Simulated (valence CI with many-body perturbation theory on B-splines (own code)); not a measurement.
Forbidden lines of Lv11+

Method: configuration interaction combined with many-body perturbation theory (CI+MBPT): five valence electrons over a frozen Dirac-Fock core [Rn] 5f14, a basis of 7 s, 7 p, 8 d, 6 f, 4 g, 1 h functions for each j, with the one-electron correlation potential Σ1, the two-electron term Σ2, the three-electron term Σ3, Breit, model QED; selected CI, second order for the rest, scaled by the run's own slope (own B-spline code, finite nucleus).

No measured levels were compared; by estimate terms of the open shell hold to 2 to 4 % of their energy, and close levels can change places. Among the levels kept, up to 1200 cm⁻¹ of a level comes from second order outside the variational space, and about a tenth of that is noise between levels of different J, which matters for small intervals. Excitations out of the core, of the other parity, are not computed and may begin above about 45.6 eV (a cautious bound); beyond it only levels of the ground parity were kept, without lifetimes. The start configuration was taken from a lighter ion of the sequence.

Lines 51 to 100 of 120 in falling wavelength, among levels below 367760 cm⁻¹, chosen from the decays that carry over 1 % of a level's rate. Wavelengths and rates use the calculated energies, so an error of 2000 cm⁻¹ moves a line at 178.4 nm by 3.6 % and its rate by three times that or more. Electric multipoles are in the length gauge, E1 and E2 with the static RPA response of the core. S is in atomic units (e²a₀⁴ for E2 and M2, e²a₀⁶ for E3), for M1 in squared Bohr magnetons. Weak lines are less certain than strong ones. Lines between different terms over intervals too small for the method are left out, as are lines whose strength nearly cancels.

Levels are named by their leading jj configuration (3d3/2^4 stands for four electrons in 3d with j = 3/2), which in mixed levels can hold well under half, so a name can repeat and another be missing. Letters in brackets count levels of one name in rising energy.

```
λ vac (nm)                        Upper                        Lower  Type   A (s⁻¹)  S (a.u.)
     179.0  (6d3/2^2 6d5/2^3) J=5/2 [a]  (6d3/2^3 6d5/2^2) J=5/2 [a]    M1  6.33e+03  8.07e+00
     178.4  (6d3/2^3 6d5/2^2) J=7/2 [a]        (6d3/2^4 6d5/2) J=5/2    M1  1.53e+03  2.57e+00
     175.1  (6d3/2^2 6d5/2^3) J=3/2 [b]  (6d3/2^3 6d5/2^2) J=7/2 [b]    E2  2.67e+01  1.57e+00
     174.8    (6d3/2 6d5/2^4) J=7/2 [a]  (6d3/2^2 6d5/2^3) J=5/2 [b]    M1  1.31e+03  2.07e+00
     174.5  (6d3/2^3 6d5/2^2) J=3/2 [a]        (6d3/2^4 6d5/2) J=5/2    M1  3.58e+03  2.82e+00
     174.0     (6d3/2^2 6d5/2^3) J=13/2     (6d3/2^3 6d5/2^2) J=11/2    M1  5.32e+02  1.46e+00
     169.8  (6d3/2^2 6d5/2^3) J=3/2 [a]  (6d3/2^3 6d5/2^2) J=3/2 [a]    M1  3.09e+03  2.24e+00
     169.4    (6d3/2 6d5/2^4) J=5/2 [a]  (6d3/2^2 6d5/2^3) J=7/2 [a]    M1  1.08e+03  1.17e+00
     167.8  (6d3/2^2 6d5/2^3) J=5/2 [b]  (6d3/2^3 6d5/2^2) J=3/2 [a]    M1  5.36e+02  5.64e-01
     166.9  (6d3/2^2 6d5/2^3) J=7/2 [b]  (6d3/2^3 6d5/2^2) J=5/2 [b]    M1  3.94e+01  5.43e-02
     164.3  (6d3/2^2 6d5/2^3) J=5/2 [b]  (6d3/2^3 6d5/2^2) J=7/2 [a]    M1  1.13e+03  1.12e+00
     163.1  (6d3/2^2 6d5/2^3) J=3/2 [b]      (6d3/2^3 6d5/2^2) J=1/2    M1  3.58e+02  2.30e-01
     162.4  (6d3/2^2 6d5/2^3) J=5/2 [c]  (6d3/2^3 6d5/2^2) J=5/2 [b]    M1  1.22e+02  1.16e-01
     162.0  (6d3/2^2 6d5/2^3) J=9/2 [b]      (6d3/2^3 6d5/2^2) J=9/2    M1  2.76e+03  4.35e+00
     161.8  (6d3/2^2 6d5/2^3) J=5/2 [d]  (6d3/2^2 6d5/2^3) J=5/2 [a]    M1  1.47e+03  1.38e+00
     161.4  (6d3/2^2 6d5/2^3) J=7/2 [b]      (6d3/2^3 6d5/2^2) J=9/2    M1  8.43e+02  1.05e+00
     158.6    (6d3/2 6d5/2^4) J=7/2 [a]  (6d3/2^2 6d5/2^3) J=9/2 [a]    M1  2.75e+03  3.25e+00
     158.3  (6d3/2^2 6d5/2^3) J=7/2 [c]  (6d3/2^3 6d5/2^2) J=7/2 [b]    M1  1.14e+03  1.34e+00
     157.7  (6d3/2^2 6d5/2^3) J=3/2 [b]  (6d3/2^3 6d5/2^2) J=5/2 [b]    M1  6.95e+02  4.04e-01
     157.1      (6d3/2^3 6d5/2^2) J=9/2        (6d3/2^4 6d5/2) J=5/2    E2  6.13e+00  5.24e-01
     154.7  (6d3/2^2 6d5/2^3) J=7/2 [a]  (6d3/2^3 6d5/2^2) J=5/2 [a]    M1  8.76e+02  9.62e-01
     152.7  (6d3/2^2 6d5/2^3) J=9/2 [b]     (6d3/2^3 6d5/2^2) J=11/2    M1  8.92e+02  1.18e+00
     152.2  (6d3/2^3 6d5/2^2) J=5/2 [b]        (6d3/2^4 6d5/2) J=5/2    M1  5.67e+01  4.45e-02
     152.2  (6d3/2^3 6d5/2^2) J=5/2 [b]        (6d3/2^4 6d5/2) J=5/2    E2  3.24e+01  1.42e+00
     151.9  (6d3/2^2 6d5/2^3) J=1/2 [b]      (6d3/2^3 6d5/2^2) J=1/2    M1  1.55e+03  4.02e-01
     149.3    (6d3/2 6d5/2^4) J=7/2 [a]  (6d3/2^2 6d5/2^3) J=7/2 [a]    M1  2.32e+03  2.29e+00
     147.5      (6d3/2^3 6d5/2^2) J=1/2        (6d3/2^4 6d5/2) J=5/2    E2  1.07e+00  1.34e-02
     147.5    (6d3/2 6d5/2^4) J=5/2 [a]  (6d3/2^2 6d5/2^3) J=5/2 [a]    M1  7.50e+03  5.36e+00
     144.2  (6d3/2^2 6d5/2^3) J=9/2 [b]  (6d3/2^3 6d5/2^2) J=7/2 [a]    M1  8.75e+02  9.72e-01
     144.0  (6d3/2^2 6d5/2^3) J=7/2 [c]  (6d3/2^3 6d5/2^2) J=5/2 [b]    M1  5.48e+02  4.85e-01
     143.7  (6d3/2^2 6d5/2^3) J=7/2 [b]  (6d3/2^3 6d5/2^2) J=7/2 [a]    M1  4.55e+01  4.01e-02
     142.9  (6d3/2^2 6d5/2^3) J=5/2 [c]  (6d3/2^3 6d5/2^2) J=3/2 [a]    M1  7.14e+02  4.63e-01
     142.3  (6d3/2^2 6d5/2^3) J=3/2 [c]  (6d3/2^3 6d5/2^2) J=3/2 [b]    M1  6.12e+02  2.61e-01
     140.4  (6d3/2^2 6d5/2^3) J=5/2 [c]  (6d3/2^3 6d5/2^2) J=7/2 [a]    M1  1.92e+03  1.18e+00
     139.9  (6d3/2^2 6d5/2^3) J=7/2 [c]      (6d3/2^3 6d5/2^2) J=9/2    M1  9.07e+02  7.36e-01
     139.3  (6d3/2^2 6d5/2^3) J=3/2 [b]  (6d3/2^3 6d5/2^2) J=3/2 [a]    M1  8.01e+02  3.21e-01
     138.9  (6d3/2^3 6d5/2^2) J=7/2 [b]        (6d3/2^4 6d5/2) J=5/2    M1  6.20e+01  4.92e-02
     138.1  (6d3/2^2 6d5/2^3) J=9/2 [c]  (6d3/2^3 6d5/2^2) J=7/2 [b]    M1  1.07e+03  1.05e+00
     136.9  (6d3/2^2 6d5/2^3) J=5/2 [d]  (6d3/2^3 6d5/2^2) J=3/2 [b]    M1  8.11e+02  4.63e-01
     135.7  (6d3/2^2 6d5/2^3) J=3/2 [a]  (6d3/2^3 6d5/2^2) J=5/2 [a]    M1  2.21e+03  8.18e-01
     132.1    (6d3/2 6d5/2^4) J=7/2 [a]  (6d3/2^2 6d5/2^3) J=5/2 [a]    M1  3.66e+02  2.50e-01
     131.0  (6d3/2^2 6d5/2^3) J=1/2 [b]  (6d3/2^3 6d5/2^2) J=3/2 [a]    M1  2.27e+03  3.79e-01
     126.5    (6d3/2 6d5/2^4) J=5/2 [a]  (6d3/2^3 6d5/2^2) J=3/2 [b]    M1  2.44e+02  1.10e-01
     123.8  (6d3/2^2 6d5/2^3) J=9/2 [c]      (6d3/2^3 6d5/2^2) J=9/2    E2  3.02e+01  7.86e-01
     120.3  (6d3/2^2 6d5/2^3) J=7/2 [b]  (6d3/2^3 6d5/2^2) J=5/2 [a]    M1  2.19e+01  1.13e-02
     118.3  (6d3/2^2 6d5/2^3) J=9/2 [c]     (6d3/2^3 6d5/2^2) J=11/2    M1  2.92e+02  1.80e-01
     117.1  (6d3/2^2 6d5/2^3) J=3/2 [c]  (6d3/2^3 6d5/2^2) J=7/2 [b]    E2  9.87e+01  7.74e-01
     115.5  (6d3/2^2 6d5/2^3) J=3/2 [b]  (6d3/2^3 6d5/2^2) J=5/2 [a]    M1  1.69e+02  3.86e-02
     114.8  (6d3/2^3 6d5/2^2) J=3/2 [b]        (6d3/2^4 6d5/2) J=5/2    M1  3.96e+02  8.87e-02
     114.8  (6d3/2^3 6d5/2^2) J=3/2 [b]        (6d3/2^4 6d5/2) J=5/2    E2  4.29e+01  3.05e-01
```

The calculation behind this took 19 min on one thread of Intel Xeon at 2.3 GHz. The host was shared, so the time is rough.
